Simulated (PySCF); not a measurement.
Isomers of C5H12Si.

All values: CAM-B3LYP/def2-SVPD (PySCF) at PBE0-D3(BJ)/def2-SVP geometries, gas phase, one conformer each. Core orbitals are frozen in the response; Δα² is half the sum of the squared differences of the principal polarisabilities.

Problem. Rank by polarisability anisotropy Δα, highest first.
A. `[CH2:1]=[C:2]([CH3:3])[CH2:4][CH2:5][SiH3:6]` with C1–C2–C4–C5 -116°, C2–C4–C5–Si6 56°
B. `[CH3:1]/[CH:2]=[C:3](\[CH3:4])[CH2:5][SiH3:6]` with C2–C3–C5–Si6 -100°
C. `[CH3:1][CH:2]([CH3:3])[C@H:4]1[CH2:5][SiH2:6]1` with C1–C2–C4–C5 73°
D. `C=C[Si](C)(C)C`
E. `[CH2:1]=[CH:2][SiH2:3][CH2:4][CH2:5][CH3:6]` with C1–C2–Si3–C4 123°, C2–Si3–C4–C5 179°, Si3–C4–C5–C6 180°

Solution. E (5.54 Å³), B (4.79 Å³), C (3.76 Å³), D (2.84 Å³), A (2.16 Å³).

Problem. Rank by mean static polarisability, lowest first.
A. `[CH2:1]=[CH:2][CH2:3][CH2:4][CH2:5][SiH3:6]` with C1–C2–C3–C4 121°, C2–C3–C4–C5 179°, C3–C4–C5–Si6 178°
B. `C=C[Si](C)(C)C`
C. `[CH3:1][SiH:2]1[CH2:3][CH2:4][CH2:5][CH2:6]1` with C1–Si2–C3–C4 107°, Si2–C3–C4–C5 35°, C3–C4–C5–C6 -50°, C4–C5–C6–Si2 38°

Solution. C (12.45 Å³), B (13.02 Å³), A (13.63 Å³).

Problem. Rank by vertical ionisation energy (ΔSCF), lowest first.
A. `[CH3:1][CH:2]([CH3:3])[C@H:4]1[CH2:5][SiH2:6]1` with C1–C2–C4–C5 73°
B. `[CH3:1][SiH:2]1[CH2:3][CH2:4][CH2:5][CH2:6]1` with C1–Si2–C3–C4 107°, Si2–C3–C4–C5 35°, C3–C4–C5–C6 -50°, C4–C5–C6–Si2 38°
C. `C=C[Si](C)(C)C`
D. `[CH3:1]/[CH:2]=[C:3](\[CH3:4])[CH2:5][SiH3:6]` with C2–C3–C5–Si6 -100°
E. `[CH2:1]=[C:2]([CH3:3])[CH2:4][CH2:5][SiH3:6]` with C1–C2–C4–C5 -116°, C2–C4–C5–Si6 56°

Solution. D (8.40 eV), A (8.67 eV), E (9.24 eV), C (9.69 eV), B (9.90 eV).

All values together:

```
             SMILES  μ (D)  HOMO (eV)  LUMO (eV)  α (Å³)  Δα (Å³)  ΔSCF removal energy (eV)
   C/C=C(\C)C[SiH3]   0.73      -7.74       1.12   13.55     4.79                      8.40
       C[SiH]1CCCC1   0.49      -9.19       1.32   12.45     2.33                      9.90
       C=C[SiH2]CCC   0.68      -9.06       0.76   13.47     5.54                      9.80
     C=C(C)CC[SiH3]   1.05      -8.50       1.10   13.21     2.16                      9.24
CC(C)[C@H]1C[SiH2]1   0.05      -7.95       1.15   13.18     3.76                      8.67
     C=C[Si](C)(C)C   0.13      -8.94       0.95   13.02     2.84                      9.69
       C=CCCC[SiH3]   0.61      -8.76       1.18   13.63     5.59                      9.59
```

Conformers: `[CH3:1]/[CH:2]=[C:3](\[CH3:4])[CH2:5][SiH3:6]` with C2–C3–C5–Si6 -100°; `[CH3:1][SiH:2]1[CH2:3][CH2:4][CH2:5][CH2:6]1` with C1–Si2–C3–C4 107°, Si2–C3–C4–C5 35°, C3–C4–C5–C6 -50°, C4–C5–C6–Si2 38°; `[CH2:1]=[CH:2][SiH2:3][CH2:4][CH2:5][CH3:6]` with C1–C2–Si3–C4 123°, C2–Si3–C4–C5 179°, Si3–C4–C5–C6 180°; `[CH2:1]=[C:2]([CH3:3])[CH2:4][CH2:5][SiH3:6]` with C1–C2–C4–C5 -116°, C2–C4–C5–Si6 56°; `[CH3:1][CH:2]([CH3:3])[C@H:4]1[CH2:5][SiH2:6]1` with C1–C2–C4–C5 73°; `[CH2:1]=[CH:2][CH2:3][CH2:4][CH2:5][SiH3:6]` with C1–C2–C3–C4 121°, C2–C3–C4–C5 179°, C3–C4–C5–Si6 178°.

Problem. By how much does the ΔSCF value exceed −ε(HOMO) over the species that have both?

Solution. By 0.65 to 0.83 eV, 0.74 eV on average, over 7 species.

Timing: 7 timed runs behind this (TDDFT CAM-B3LYP/def2-SVPD; inputs of 18 atoms) needed 63 s to 3.9 min of wall time each (median 2.8 min), on one thread of various Arm Neoverse and Intel Xeon processors (where recorded). Some hosts were shared, so the times are rough.
